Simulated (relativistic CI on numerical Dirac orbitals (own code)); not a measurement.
**One change at a time: Rg⁸⁸⁺**

Base calculation: Dirac-Coulomb-Breit CI, orbitals from a KLI potential per configuration, QED by a radiative potential, unscaled Slater integrals.

Configurations in the expansion (outside the closed core [Ne]): 3s²3p⁶3d⁵, 3s²3p⁵3d⁶, 3s²3p⁴3d⁷, 3s3p⁶3d⁶, 3p⁶3d⁷, 3s3p⁵3d⁷, 3s²3p⁶3d⁴4s, 3s²3p⁶3d⁴4p, 3s²3p⁴3d⁶4s, 3s²3p⁵3d⁵4s, 3s²3p⁶3d⁴4f, 3s²3p⁶3d³4s², 3s²3p⁶3d⁴5s, 3p⁶3d⁶4s, 3p⁶3d⁵4s². Levels of other configurations are missing.

Variants: (1) valence Slater integrals scaled by 0.9; (2) one mean potential for all configurations; (3) only the first 3 configurations. Shifts of the energy above 3s²3p⁶3d⁵ ²D5/2, in eV, for the lowest level and the first level of each name with at least 55 % of one term (blank where a level changes its place among those of its configuration and J or its character, or is not in the variant):

| Level | Base | Δ(1) | Δ(2) | Δ(3) |
| --- | --- | --- | --- | --- |
| 3s²3p⁶3d⁵ ²D5/2 | 0.00 | 0.00 | 0.00 | 0.00 |
| 3s²3p⁶3d⁵ ²D3/2 | 535.46 | -5.39 | 0.00 | +0.03 |
| 3s²3p⁶3d⁵ ⁴G9/2 | 942.22 | +0.56 | +0.08 | -0.13 |
| 3s²3p⁶3d⁵ ²I13/2 | 942.46 | -0.30 | +0.09 | -0.33 |
| 3s²3p⁶3d⁵ ⁴D1/2 | 956.50 | -0.01 | +0.07 | +0.08 |
| 3s²3p⁶3d⁵ ⁴F5/2 | 975.46 | -1.98 | +0.06 | -0.06 |
| 3s²3p⁶3d⁵ ²P3/2 | 1028.50 | -7.12 | +0.02 | +0.23 |
| 3s²3p⁵3d⁶ ⁴H°13/2 | 1473.51 | +5.04 | -0.82 | -0.12 |
| 3s²3p⁵3d⁶ ⁴I°15/2 | 1484.05 | +3.51 | -0.82 | -0.31 |

At this charge energies of transitions that change n are usually good to better than 1 %, and those within a shell (Δn = 0) to a few per cent.

Ionisation energy from the two ground configurations alone: base 13088.2 eV.

LS names give the leading component of a level, which can be under half, so a name can repeat, a term be missing and a line seem to break the LS rules.

Timing: 4 timed runs behind this took 0.34 to 3 s of wall time each, on one thread (processor not recorded).
